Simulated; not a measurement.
Values are calculated unless marked as measured or tabulated.
All-electron atom: No+ in [Rn] 5f14 7s1 (the NIST ground configuration).

Level of theory: non-relativistic Kohn-Sham, MS2 meta-GGA, spin-polarised, spherical densities, point nucleus; open shells are filled with parallel spins first (spin-orbit coupling, left out, can overturn this in heavy ions); meta-GGA in the generalised Kohn-Sham scheme; relativity is left out, which matters for an element this heavy (a radial shooting solver on a logarithmic mesh with Libxc functionals).

Energy parts (eV):
part                       energy
total                  -892332.69
kinetic                 892169.03
electron-nucleus      -2117772.61
Hartree                 347283.55
exchange-correlation    -14012.65

Orbitals (lengths in bohr, moments of r in powers of bohr):
| orbital | occ. | eigenvalue (eV) | <r^4> |
|---|---|---|---|
| 1s up | 1 | -124527.2 | 2.160e-07 |
| 1s down | 1 | -124527.2 | 2.160e-07 |
| 2s up | 1 | -22054.09 | 0.00003321 |
| 2s down | 1 | -22054.08 | 0.00003321 |
| 2p up | 3 | -21404.68 | 0.00002048 |
| 2p down | 3 | -21404.67 | 0.00002048 |
| 3s up | 1 | -5745.154 | 0.001035 |
| 3s down | 1 | -5745.150 | 0.001035 |
| 3p up | 3 | -5420.791 | 0.0008889 |
| 3p down | 3 | -5420.787 | 0.0008889 |
| 3d up | 5 | -4819.168 | 0.0005549 |
| 3d down | 5 | -4819.165 | 0.0005549 |
| 4s up | 1 | -1527.341 | 0.01843 |
| 4s down | 1 | -1527.337 | 0.01843 |
| 4p up | 3 | -1371.733 | 0.01857 |
| 4p down | 3 | -1371.729 | 0.01857 |
| 4d up | 5 | -1081.719 | 0.01829 |
| 4d down | 5 | -1081.714 | 0.01829 |
| 4f up | 7 | -676.2319 | 0.01619 |
| 4f down | 7 | -676.2278 | 0.01619 |
| 5s down | 1 | -335.8293 | 0.2951 |
| 5s up | 1 | -335.8190 | 0.2951 |
| 5p down | 3 | -271.5926 | 0.3460 |
| 5p up | 3 | -271.5845 | 0.3460 |
| 5d down | 5 | -157.4849 | 0.5197 |
| 5d up | 5 | -157.4841 | 0.5198 |
| 6s up | 1 | -46.4594 | 9.008 |
| 6s down | 1 | -46.4246 | 8.920 |
| 6p up | 3 | -29.5841 | 16.11 |
| 6p down | 3 | -29.5000 | 15.65 |
| 5f up | 7 | -21.8532 | 2.710 |
| 5f down | 7 | -21.8275 | 2.674 |
| 7s up | 1 | -8.3765 | 518.1 |

The highest occupied level is 7s up at -8.376 eV. The density falls to 0.001 e/bohr^3 at r = 4.60 bohr. Summed over all electrons, <r^2> = 72.61 bohr^2, which gives a Langevin (diamagnetic) susceptibility term of -57.5 x 10^-6 cm^3/mol.

The run behind this took 0.46 s of wall time on one thread (processor not recorded).
